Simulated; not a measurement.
Compare A (`[SiH3]N[CH2][GeH3]`) with its isomer B (`C[SiH2][NH][GeH3]`).

Gas-phase electronic energies from the program, PBE0-D4/def2-TZVP geometries. CCSD(T)/CBS is the MP2 limit (def2-TZVPP, def2-QZVPP) plus CCSD(T) − MP2 in def2-TZVPP, frozen cores. DFT in def2-TZVPP. B3LYP here is the variant with VWN-RPA as its local correlation; programs differ in this. For Ge outer-core shells are correlated without core-valence functions, which leaves a few kJ/mol of doubt a bond. Scalar relativity is left out up to krypton. One conformer a species, not always the lowest.

(1) Which is lower in electronic energy at CCSD(T)/CBS, and by how much? (Best estimate.)

(2) Give E(B) − E(A) in kcal/mol with BLYP-D4, B3LYP, PBE-D4, CCSD/def2-TZVPP, r2SCAN-D4, HF/def2-TZVPP, LDA (SPW92). (Estimate.)

(3) Does the order hold for the free energy at 298.15 K (harmonic terms from PBE0-D4)? (Estimate.)

Largest T1 diagnostic: 0.011.

Answers

(1) The program gave: B, by 28.1 kcal/mol.

(2) Computed: BLYP-D4 -25.9, B3LYP -26.9, PBE-D4 -25.8, CCSD/def2-TZVPP -28.1, r2SCAN-D4 -28.3, HF/def2-TZVPP -29.2, LDA (SPW92) -24.9. None reverses the order clearly.

(3) The calculation gave: Yes: G(B) − G(A) = -28.2 kcal/mol, for one conformer each. Modes under 60 cm⁻¹, often nearly free rotors, make the harmonic entropy too high.

At CCSD(T), def2-SVP lies +3.2 kcal/mol from the extrapolated value and def2-TZVPP +0.1 kcal/mol. From BLYP to BHLYP (50 % exact exchange), in def2-TZVPP and without D4, E(B) − E(A) moves by −2.2 kcal/mol.

Wall-clock times of runs on species here (13 atoms): BLYP-D4/def2-TZVPP single point (2 runs), 2.1 to 2.4 s each; r2SCAN-D4/def2-TZVPP single point (2 runs), 6 to 7 s each; MP2/def2-QZVPP single point (2 runs), 28 to 38 s each; CCSD(T)/def2-TZVPP single point (2 runs), 4.4 to 5.3 min each. They ran on 4 threads of Arm Neoverse V1 or Arm Neoverse V2 (where recorded). Some hosts were shared with other jobs. The program was a development build.
